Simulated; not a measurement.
Values are calculated unless marked as measured or tabulated.
Task: The mean radii <r> (bohr) of the occupied orbitals of an atom or ion are listed with their occupations. Code: a radial shooting solver on a logarithmic mesh with Libxc functionals. Model: Dirac Kohn-Sham, PBEsol, spin-unpolarised, spherical densities, finite nucleus; Fermi nuclear charge, rms radius of each element as measured or else 0.836 A^(1/3) + 0.57 fm.

| orbital | occ. | <r> |
|---|---|---|
| 1s1/2 | 2 | 0.01505 |
| 2s1/2 | 2 | 0.06230 |
| 2p1/2 | 2 | 0.05083 |
| 2p3/2 | 4 | 0.06013 |
| 3s1/2 | 2 | 0.1570 |
| 3p1/2 | 2 | 0.1474 |
| 3p3/2 | 4 | 0.1624 |
| 3d3/2 | 4 | 0.1395 |
| 3d5/2 | 2 | 0.1440 |
| 4s1/2 | 2 | 0.3050 |

Name the element and its charge. Open shells, if any, fill j = l - 1/2 first.

Result: Z = 86, radon, charge +60: Rn60+ in [Ar] 3d6 4s2. The 1s radius gives Z: for a bare nucleus <r> = (2 gamma + 1)/(2Z) with gamma = sqrt(1 - (Z/c)^2), 0.01487 bohr for Z = 86, and screening makes it slightly larger (0.01505 here). The occupations add up to 26, and the charge is Z minus that.

The calculation behind this took 0.06 s (wall time) on one thread (processor not recorded).
